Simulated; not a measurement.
Values are calculated unless marked as measured or tabulated.
Question: Species: Md XLIII. Configuration: [Kr] 4d10 4f13. Level of theory: Dirac Kohn-Sham, relativistic LDA (MacDonald-Vosko exchange, VWN5 correlation), spin-unpolarised, spherical densities, finite nucleus; open shells fill j = l - 1/2 first; Fermi nuclear charge, rms radius 5.89 fm (estimated from 0.836 A^(1/3) + 0.57 fm) (a radial shooting solver on a logarithmic mesh with Libxc functionals). Some entries of the table are withheld. Estimate them.

orbital  occ.  eigenvalue (hartree)  <1/r> (bohr^-1)  r(max) (bohr)
1s1/2       2             -5370.769            145.4       0.006827
2s1/2       2             -1087.648              (1)        0.04206
2p1/2       2             -1056.077            37.70        0.02910
2p3/2       4             -833.4514            25.34        0.03922
3s1/2       2             -323.8730            13.58         0.1192
3p1/2       2             -309.1322            13.51         0.1095
3p3/2       4             -256.2156            10.21         0.1293
3d3/2       4             -233.1794              (2)        0.09844
3d5/2       6             -222.9795              (3)         0.1035
4s1/2       2             -125.2886            5.932         0.2620
4p1/2       2                   (4)            5.837         0.2566
4p3/2       4                   (5)            4.711         0.2926
4d3/2       4             -92.40737            4.563         0.2777
4d5/2       6             -89.64976            4.355         0.2874
4f5/2       6                   (6)            4.152         0.2360
4f7/2       7                   (7)            4.075         0.2400

Answer: 
(1) 2s1/2 <1/r> (bohr^-1): 37.66
(2) 3d3/2 <1/r> (bohr^-1): 10.13
(3) 3d5/2 <1/r> (bohr^-1): 9.528
(4) 4p1/2 eigenvalue (hartree): -118.3683
(5) 4p3/2 eigenvalue (hartree): -103.2925
(6) 4f5/2 eigenvalue (hartree): -75.41685
(7) 4f7/2 eigenvalue (hartree): -74.60681

Run time: the calculation behind this took 0.1 s of wall time on one thread (processor not recorded).
